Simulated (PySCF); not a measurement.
HO$_{4}$Re, quintet (typed; the unrestricted solution is spin-contaminated), at a GFN2-xTB geometry of the triplet (such geometries of metal compounds can be far from the true shape) (an excited spin state: perrhenic acid, with Re(VII) and no d electrons, has a closed-shell singlet ground state) (core potentials on Re).

Input for PySCF:
```python
from pyscf import gto, scf

mol = gto.M(
    atom='''
Re    0.015965   -0.014552   -0.112133
O     1.133164    0.839957   -0.984042
O     0.488411   -0.316155    1.611613
O    -0.481088   -1.366039   -0.927588
O    -1.150394    0.869796    1.093606
H    -1.118092    0.870921    2.061239
''',
    basis='def2-sv(p)',
    ecp={'Re': 'def2-sv(p)'},
    charge=0,
    spin=4,
    verbose=4,
)

mf = scf.UHF(mol)
mf.kernel()
```

### Question
Give the Mulliken (on the basis functions themselves) charges in atom order at the level HF/def2-SV(P) run with PySCF.

### Answer
Re1 1.70, O2 -0.59, O3 -0.11, O4 -0.59, O5 -0.82, H6 0.41

### Question
What is the computed nuclear repulsion energy (HF/def2-SV(P))?

### Answer
230.7769 Eh

### Question
Give the <S^2> at the level HF/def2-SV(P).

### Answer
6.179

### Question
What is the computed number of basis functions (HF/def2-SV(P))?

### Answer
83

### Question
What dipole moment does HF/def2-SV(P) give?

### Answer
4.16 D

These values belong to the state on which the SCF converged, which isn't shown to be the lowest.
